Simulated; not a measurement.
Reactions of `B[S][GaH][SiH3]`.

Program: an electronic-structure code. Geometries: PBE0-D4/def2-TZVP. ΔE: electronic, gas phase. CBS: MP2 limit from def2 TZ/QZ plus the TZ coupled-cluster correction, frozen cores. This one scheme is used for every species. Functionals use def2-TZVPP. For Ga outer-core shells are correlated without core-valence functions, which leaves a few kJ/mol of doubt a bond. Scalar relativity is left out up to krypton. One conformer a species, not always the lowest.

| reaction | ωB97M-V (eV) | CCSD(T)/CBS(def2) (eV) |
| --- | --- | --- |
| `B[S][GaH][SiH3]` + `N[SiH3]` → `[SiH3][NH][GaH][SiH3]` + `BS` | 0.26 | 0.23 |
| `B[S][GaH][SiH3]` + H₂S → `[SiH3][GaH][SH]` + `BS` | -0.17 | -0.16 |
| `B[S][GaH][SiH3]` + `COC(O)Cl` → `[SiH3][GaH][Cl]` + `BSC(O)OC` | -0.49 | -0.47 |
| `B[S][GaH][SiH3]` + `CC(O)N[SiH3]` → `BNC(C)O` + `[SiH3][S][GaH][SiH3]` | -0.89 | -0.89 |
| `B[S][GaH][SiH3]` + `OCS[SiH3]` → `[SiH3][S][GaH][SiH3]` + `BSCO` | -0.29 | -0.30 |
| `B[S][GaH][SiH3]` + acetic acid → `BOC(C)=O` + `[SiH3][GaH][SH]` | -0.27 | -0.26 |
| `B[S][GaH][SiH3]` + `[SiH3]S` → `[SiH3][S][GaH][SiH3]` + `BS` | -0.21 | -0.23 |
| `B[S][GaH][SiH3]` + `C=C(S)Cl` → `BSC(=C)Cl` + `[SiH3][GaH][SH]` | -0.16 | -0.17 |
| `B[S][GaH][SiH3]` + H₂ → `[SiH3][GaH2]` + `BS` | 0.74 | 0.83 |
| `B[S][GaH][SiH3]` + HCl → `B[S][GaH][Cl]` + SiH₄ | -1.10 | -1.07 |

Largest T1 diagnostic: 0.015, for `BOC(C)=O`.

Wall times of runs on species here: PBE0-D4/def2-TZVP vibrational analysis (20 runs), 0.15 s to 3 min each. They ran on 2 to 4 threads of various AMD EPYC, Arm Neoverse and Intel Xeon processors (where recorded), plus one NVIDIA H100 GPU for one of the runs. Some shared hosts and GPUs; development build.
